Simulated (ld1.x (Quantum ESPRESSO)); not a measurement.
# Building the PAW potential for Am (Z = 95) (BP86, scalar-relativistic).

```json
{"Element": "Am (Z = 95)", "Generator": "ld1.x (Quantum ESPRESSO) 7.5", "Type": "PAW", "Functional": "BP86", "Relativity": "scalar-relativistic", "Frozen core": "[Xe] 4f14 5d10 6s2", "Valence charge": "15", "Reference configuration": "5f7 6p6 6d0 7s0 7p0 (charge +2)", "Partial waves": "7s (bound, empty): rcut 2.35, rcutus 3.30 bohr; 7s channel at -0.05 Ry: rcut 2.35, rcutus 3.30 bohr; 6p (bound): rcut 2.25, rcutus 2.65 bohr; 7p (bound, empty): rcut 2.25, rcutus 2.65 bohr; 6d (bound, empty): rcut 3.15, rcutus 4.20 bohr; 6d channel at 3.3 Ry: rcut 3.15, rcutus 4.20 bohr; 5f (bound): rcut 0.85, rcutus 1.15 bohr; 5f channel at 3.95 Ry: rcut 0.85, rcutus 1.15 bohr", "Local potential": "all-electron potential smoothed inside 2.15 bohr (lloc = -1)", "Core correction": "Bessel-smoothed model core inside 1.05 bohr", "Augmentation charge": "PSQ, inside the norm-conserving radii"}
```

All-electron outer shells of the reference configuration (BP86, scalar-relativistic, ld1.x):

| shell | level (eV) | outermost node (bohr) | outermost maximum (bohr) |
| --- | --- | --- | --- |
| 5d | -124.74 | 0.41 | 0.75 |
| 6s | -64.59 | 0.73 | 1.26 |
| 6p | -36.57 | 0.83 | 1.52 |
| 5f | -16.13 | 0.41 | 0.96 |
| 7s | -14.61 | 1.64 | 3.07 |
| 6d | -13.15 | 1.00 | 2.22 |
| 7p | -9.49 | 2.07 | 4.04 |

Results:

* Ghost test: ghost state, extra bound levels that the all-electron valence spectrum of the same l lacks: s at -88.3 eV (p not tested); a true bound ghost makes a file unfit for plane-wave use (spherical-Bessel basis up to 400 Ry, 20 bohr box)
* Configuration tests: test run stopped at test 1 of 7 (negative rho)
* Lowest eigenvalue of the overlap operator: -0.02 (p channel); it is negative, so in a basis up to 400 Ry S is not positive definite and the file is unfit for use
* Density cutoff estimated by the generator: 883 Ry

Note: ghost state, extra bound levels that the all-electron valence spectrum of the same l lacks: s at -88.3 eV (p not tested). A true bound ghost makes a file unfit for plane-wave use. Its overlap operator is not positive definite in a basis up to 400 Ry (lowest eigenvalue p -0.02), so the file is unfit for use: the generalised eigenproblem breaks down once the basis is large enough, and its test numbers describe a broken file.

Generation and tests took about 1.4 s on one core of a shared server CPU.
